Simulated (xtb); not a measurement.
C3H9S (SMILES C[S+](C)C), charge +1, singlet, at a GFN2-xTB geometry; GFN2-xTB with ALPB(water) (xtb).

Starting point, a job that works:

Here is a job for xtb.
```
$ xtb mol.xyz --gfn 2 --chrg 1 --uhf 0 --alpb water --json

# file mol.xyz
13

C     -0.32699695     1.59266303    -0.02416814
S     -0.12707996    -0.11706004     0.53302143
C      1.56698729    -0.43396355    -0.01769474
C     -1.04842027    -0.98223421    -0.76165445
H     -0.05112509     1.69483052    -1.06929569
H      0.30089571     2.22944413     0.59322410
H     -1.36509273     1.88020121     0.11932921
H      1.69089796    -0.16919250    -1.06334168
H      1.78324231    -1.48862275     0.13008982
H      2.24278175     0.15156102     0.59986122
H     -0.71466601    -0.67347343    -1.74761082
H     -0.89831297    -2.05076003    -0.63268579
H     -2.10476197    -0.75981919    -0.63680928
```

It converges to -13.89689 Eh.

Edit:
```diff
-H     -0.89831297    -2.05076003    -0.63268579
+H    -1.00338808   -1.30279196   -0.72296385
```

What does the program do after this edit?

Atom 12 was placed far too close to atom 4. The run ends without an error, but with the wrong result: -10.50522 Eh against -13.89689 Eh for the correct input (3.39 Eh). Signs: gap 6.18 eV in place of 6.31 eV; gradient norm 17.318 Eh/bohr in place of 0.005 Eh/bohr.

Edit:
```diff
-$ xtb mol.xyz --gfn 2 --chrg 1 --uhf 0 --alpb water --json
+$ xtb mol.xyz --gfn 2 --chrg 1 --uhf 0 --alpb tfh --json
```

What does the program do after this edit?

The solvent name is misspelt. The program stops before any SCF cycle: `-1- solv_model_loadInternalParam: solvent: 'tfh' is not parametrized`.

Edit:
```diff
-H      1.69089796    -0.16919250    -1.06334168
+H     1,69089796   -0.16919250   -1.06334168
```

What happens when this is run?

A coordinate of atom 8 has a decimal comma. The run ends without an error, but with the wrong result: -13.85351 Eh against -13.89689 Eh for the correct input (27.22 kcal/mol). Signs: gap 5.76 eV in place of 6.31 eV; gradient norm 0.111 Eh/bohr in place of 0.005 Eh/bohr.

Edit:
```diff
-$ xtb mol.xyz --gfn 2 --chrg 1 --uhf 0 --alpb water --json
+$ xtb mol.xyz --gfn 2 --chrg 1 --uhf 0 --json
 # file mol.xyz
-13
+12
```

What happens when this is run?

The first line of the XYZ file counts one atom too few, so the last hydrogen is not read. The command also lacks `--alpb water`, so C3H8S+ is computed in the gas phase. The run ends without an error, but with the wrong result: -13.19089 Eh against -13.89689 Eh for the correct input in water (443.0 kcal/mol). This difference comes from both the missing hydrogen and the missing solvent; the solvation term of the correct run is -0.088 Eh. Signs, with both changes acting: gap 4.62 eV in place of 6.31 eV; gradient norm 0.054 Eh/bohr in place of 0.005 Eh/bohr.
